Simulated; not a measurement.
Values are calculated unless marked as measured or tabulated.
All-electron atom: Yb LXX in 1s1 (the NIST ground configuration).

Code: a radial shooting solver on a logarithmic mesh with Libxc functionals. Model: Dirac Kohn-Sham, PBE, spin-unpolarised, spherical densities, finite nucleus; Fermi nuclear charge, rms radius 5.3108 fm.

Energy parts (hartree):
total: -2629.8702
kinetic: 3056.0482
electron-nucleus: -5690.1727
Hartree: 24.3701
exchange-correlation: -20.1158

Orbitals (lengths in bohr, moments of r in powers of bohr; r(max) is where P^2 peaks; r(90%) holds 90 % of the orbital's charge):
orbital  occ.  eigenvalue (hartree)   r(max)      <r>  r(90%)  small-component weight
1s1/2       1             -2610.706  0.01229  0.01946  0.0353                7.00e-02
2s1/2       0             -658.6566  0.06763  0.07752   0.120                1.77e-02
2p1/2       0             -656.8627  0.04968  0.06330   0.104                1.76e-02
2p3/2       0             -610.0161  0.05561  0.07003   0.113                1.64e-02

The highest occupied level is 1s1/2 at -71041 eV. Summed over all electrons, <r^2> = 0.0005180 bohr^2, which gives a Langevin (diamagnetic) susceptibility term of -0.00041 x 10^-6 cm^3/mol. For comparison, the ionisation energy in NIST's Atomic Spectra Database is 71574.6 eV (theoretical). In exact Kohn-Sham theory the highest level is minus the ionisation energy, but local and semilocal functionals leave it too shallow, through self-interaction and a potential that decays too fast; potentials with the right tail come closer. The electron density at the nucleus is 4.4e+05 e/bohr^3. The density falls to 0.001 e/bohr^3 at r = 0.13 bohr.

Beside tabulated values, note that spin-unpolarised runs miss the spin-polarisation part of the exchange energy of open shells.

Cost: the calculation behind this took 0.02 s of wall time on one thread (processor not recorded).
